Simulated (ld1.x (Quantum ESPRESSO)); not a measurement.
What one change does to a pseudopotential (astatine, TM)

ld1.x (Quantum ESPRESSO) 7.5 input, shortened:

```
&input
   title='At', zed=85., rel=1, dft='PBE', iswitch=3,
   config='[Xe] 4f14 5d10 6s2 6p5 6d-2'
 /
 &inputp
   pseudotype=2, tm=.true., lloc=1,
   nlcc=.true., new_core_ps=.true., rcore=0.85
 /
3
6S  1  0   2.00   0.00  1.70  1.70  0.0
6D  3  2  -2.00   0.25  1.30  1.30  0.0
6P  2  1   5.00   0.00  1.60  1.60  0.0
 &test
   configts(1)='6s2 6p5'
 /
```

Change: wave 6s (bound): rc 1.70 bohr becomes 6s (bound): rc 2.46 bohr.

Cutoffs: the cutoffs (Ry, on a coarse ladder) from which the occupation-weighted sum of valence levels, in a spherical-Bessel basis at the reference potential, stays within 10 and 1 mRy of its value at 400 Ry; they do not see the model core or the augmentation charge, which bear on the density cutoff. Errors are all-electron minus pseudo energies relative to the spin-unpolarised reference configuration.

Q: Predict the effect on cutoff, ghosts and configuration errors.

A: The potential gets softer (70 Ry and 160 Ry → 60 Ry and 160 Ry); both files keep a bound ghost (d, s); of the 7 tests that both files solve, the error grows in 2 and shrinks in 1 by more than 15 % and 0.3 meV (median size 12.8 → 30.9 meV). A larger radius leaves more room for a smooth pseudo-wave, so fewer plane waves are needed.

| quantity | base | changed |
| --- | --- | --- |
| cutoff, loose | 70 Ry | 60 Ry |
| cutoff, tight | 160 Ry | 160 Ry |
| loose cutoff by channel (10 mRy a level) | s 30 Ry, p 45 Ry | s 18 Ry, p 45 Ry |
| bound ghosts | s, d | s, d |
| error for 6s2 6p4, meV [ΔE 10.48 eV] | -2.5 | -2.3 |
| error for 6s2 6p3, meV [ΔE 29.19 eV] | -13 | -11 |
| error for 6s2 6p2, meV [ΔE 56.81 eV] | -68 | -58 |
| error for 6s1 6p5, meV [ΔE 24.02 eV] | -11 | -31 |
| error for 6s2 6p4.5, meV [ΔE 4.27 eV] | -1.3 | -1.3 |
| error for 6s1 6p6, meV [ΔE 12.87 eV] | -14 | -33 |
| error for 6s2 6p1, meV [ΔE 93.93 eV] | -263 | -230 |

 A true bound ghost makes a file unfit for plane-wave use even where its test errors are small: the radial tests pick states by their node count and pass the ghost by.

Timing: of two timed runs behind this, the shorter took 1.4 s of wall time and the longer 1.8 s, on one thread (processor not recorded).
